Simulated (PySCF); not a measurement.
Compound: C4H5F3.
InChI=1S/C4H5F3/c5-3-1-2-4(6)7/h1,3-4H,2H2/b3-1+

Torsions of this conformer, `[F:1]/[CH:2]=[CH:3]/[CH2:4][CH:5]([F:6])[F:7]`: C2–C3–C4–C5 -120°, C3–C4–C5–F6 -60°.

The closed-shell ground state was solved at several levels (PySCF, density fitting, gas phase, non-relativistic). One conformer (not necessarily the lowest) at the PBE0-D3(BJ)/def2-SVP geometry, without solvent, vibrations or thermal averaging.

| level | basis functions | total energy (Eh) | HOMO (eV) | LUMO (eV) | gap (eV) | dipole (D) |
| --- | --- | --- | --- | --- | --- | --- |
| BHandHLYP/pcSseg-1 | 144 | -454.6844 | -8.65 | 1.28 | 9.93 | 3.14 |
| PBE0/aug-cc-pVDZ | 206 | -454.5263 | -7.54 | -0.24 | 7.30 | 2.85 |
| PBE0/def2-TZVP | 247 | -454.6569 | -7.52 | 0.14 | 7.66 | 2.78 |
| PBE0/6-311+G(2d,p) | 219 | -454.6118 | -7.57 | -0.11 | 7.46 | 2.91 |
| PBE0/pcSseg-1 | 144 | -454.4263 | -7.53 | 0.19 | 7.72 | 2.90 |
| PBE0/6-31G | 73 | -454.3468 | -7.40 | 0.47 | 7.87 | 3.20 |
| PBE0/6-31+G* | 136 | -454.4815 | -7.53 | -0.05 | 7.48 | 3.01 |

(1) Estimate the row for LDA/def2-SVPD, a basis of 189 functions; the other rows only guide the guess.

(2) Over all these levels, which gives the widest orbital gap and which the narrowest?

(3) How much does the basis alone move the frontier levels among the 6 PBE0 rows?

(4) How far do the dipole and the HOMO energy spread over the levels?

## Answers

(1) Total energy -451.3090 Eh, HOMO -6.58 eV, LUMO -1.26 eV, gap 5.32 eV, dipole 2.81 D.

(2) BHandHLYP/pcSseg-1 (global hybrid, 50 % exact exchange) has the widest, 9.93 eV, and LDA/def2-SVPD (LDA) the narrowest, 5.32 eV. Functional and basis both differ between the two, so the spread mixes both effects.

(3) The HOMO by 0.17 eV and the LUMO by 0.71 eV. By rising basis size (HOMO, LUMO in eV): 6-31G -7.40, 0.47; 6-31+G* -7.53, -0.05; pcSseg-1 -7.53, 0.19; aug-cc-pVDZ -7.54, -0.24; 6-311+G(2d,p) -7.57, -0.11; def2-TZVP -7.52, 0.14.

(4) The dipole runs from 2.78 to 3.20 D (mean 2.95 D) and the HOMO from -8.65 to -6.58 eV.

Timing: 8 timed runs behind this (inputs of 12 atoms) needed 5.7 to 62 s of wall time each (median 19 s), on one thread of Arm Neoverse V1 or Arm Neoverse V2. Of these: PBE0/6-31G NMR shielding, 5.7 s; PBE0/pcSseg-1 NMR shielding, 10 s; TDDFT PBE0/6-31+G*, 16 s; PBE0/6-311+G(2d,p) NMR shielding, 21 s; TDDFT PBE0/def2-TZVP, 40 s; TDDFT LDA/def2-SVPD, 62 s. Each time covers all that its run computed. The hosts were shared with other jobs.
